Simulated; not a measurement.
Ideal-gas functions of `S=C=CBBr` at 800 K and 1 bar, from a frequency run at PBE0-D4/def2-TZVP.

Molar mass 148.82 g/mol, point group Cs (symmetry number 1), electronic degeneracy 1, moments of inertia 14.391, 813.111, 827.502 u Å². Harmonic wavenumbers (cm⁻¹, unscaled): 84, 100, 218, 472, 483, 672, 715, 799, 884, 1035, 1067, 1273, 1793, 2677, 3170.

Use S(trans) = R[1.5 ln M + 2.5 ln T − 1.1517]; rotational temperatures θ = 24.2544 K / I; S(rot) = R[ln(√π/σ · √(T³/θAθBθC)) + 1.5]; for each mode x = 1.438777 ν̃/T, S = R[x/(eˣ − 1) − ln(1 − e⁻ˣ)] and H = RT x/(eˣ − 1); 1 cm⁻¹ = 0.0119627 kJ/mol; R = 8.31446 J/(mol·K).

Task: By hand: the entropy, in J/(mol·K).

Result: Translation 191.8. Rotation: θ = 1.6854, 0.0298, 0.0293 K, giving 127.7. Vibration, mode by mode: 24.04, 22.59, 16.15, 9.92, 9.74, 7.23, 6.77, 5.98, 5.28, 4.25, 4.06, 3.03, 1.45, 0.40, 0.19, in all 121.1. Electronic 0.0. Sum 440.6 J/(mol·K).

Task: By hand: H − E and G − E in kJ/mol, counted from the electronic energy.

Result: Zero-point energy ½ × 15442 × 0.0119627 = 92.4; thermal vibration 45.9; translation, rotation and pV give 4 RT = 26.6. H − E = 164.9 kJ/mol, and G − E = 164.9 − 800 × 440.6/1000 = -187.6 kJ/mol.

Vibration gives 27 % of the entropy, 46.6 J/(mol·K) of it from the modes under 150 cm⁻¹: soft modes count most, and the harmonic formula is weakest for them. The sum counts one conformer and one mirror image; others add a mixing term.

Wall-clock times of runs on this molecule (7 atoms): PBE0-D4/def2-TZVP relaxation, 29 s; PBE0-D4/def2-TZVP vibrational analysis, 1.7 min. They ran on 4 threads of Arm Neoverse V1. The hosts were shared, so the times are rough. The program was a development build.
